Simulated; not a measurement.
Reactions of `[SiH3][AlH][Cl]`.

Gas-phase electronic energies from the program, PBE0-D4/def2-TZVP geometries. CBS: MP2 limit from def2 TZ/QZ plus the TZ coupled-cluster correction, frozen cores. This one scheme is used for every species, atoms too. Functionals use def2-TZVPP. No spin–orbit coupling; open shells (•) take unrestricted orbitals. Spin–orbit coupling would lower the free atoms: a little for Al, Cl, Si. def2 core potentials past Kr. Bonds to Nb, Sn are less sure, by a few kJ/mol each and by 10 to 20 or more in all where they break to atoms, as the def2 sets lack core-valence functions. Each species was taken in one conformer, which may not be the lowest. Close contacts that the SMILES don't draw, and that count in the energies: H···Al 2.01 Å in `[AlH2][S][AlH][SiH3]`.

```tsv
reaction	CCSD(T)/CBS(def2) (kJ/mol)
`[SiH3][AlH][Cl]` → Al• + Cl• + 4 H• + Si•	?
`[SiH3][AlH][Cl]` + `[OH][Nb]([F])([F])([F])[F]` → `[OH][AlH][SiH3]` + `[F][Nb]([F])([F])([F])[Cl]`	23
`[SiH3][AlH][Cl]` + `COC(O)Cl` → `C[O][AlH][Cl]` + `OC([SiH3])Cl`	-150
`[SiH3][AlH][Cl]` + `BCOC` → `BC[O][AlH][Cl]` + `C[SiH3]`	?
`[SiH3][AlH][Cl]` + `CC[Si]O` → `CC[Si]O[SiH3]` + `[AlH2][Cl]`	-86
`[SiH3][AlH][Cl]` + `C#C[CH](Cl)[SnH3]` → `[SiH3][Al]([Cl])[SnH3]` + `C#CCCl`	-66
`[SiH3][AlH][Cl]` + `[AlH2][SH]` → `[AlH2][S][AlH][SiH3]` + HCl	36
`[SiH3][AlH][Cl]` + `C=C[Si](N)(O)Cl` → `C=C[Si](N)(Cl)O[SiH3]` + `[AlH2][Cl]`	-100
`[SiH3][AlH][Cl]` + `C[SiH2]C` → `C[SiH](C)[AlH][Cl]` + SiH₄	8
`[SiH3][AlH][Cl]` + `[OH][Al]([OH])[SH]` → `O[SiH2][AlH][Cl]` + `[OH][AlH][SH]`	?
```

Fill in the missing values. (Best estimate.)

The program gave: `[SiH3][AlH][Cl]` → Al• + Cl• + 4 H• + Si•: +1931.5 kJ/mol; `[SiH3][AlH][Cl]` + `BCOC` → `BC[O][AlH][Cl]` + `C[SiH3]`: -215.2 kJ/mol; `[SiH3][AlH][Cl]` + `[OH][Al]([OH])[SH]` → `O[SiH2][AlH][Cl]` + `[OH][AlH][SH]`: +61.5 kJ/mol.

Largest T1 diagnostic: 0.020, for `[F][Nb]([F])([F])([F])[Cl]`.

Wall times of runs on species here (2 to 15 atoms): PBE0-D4/def2-TZVPP single point (27 runs), 0.2 to 8.5 s each on 2 to 4 threads, plus one NVIDIA H100 GPU for 2 of the runs; PBE0-D4/def2-TZVP vibrational analysis (21 runs), 1.5 s to 4.4 min each on 2 to 4 threads. They ran on various AMD EPYC, Arm Neoverse and Intel Xeon processors (where recorded). Some hosts and some GPUs were shared with other jobs. The program was a development build.
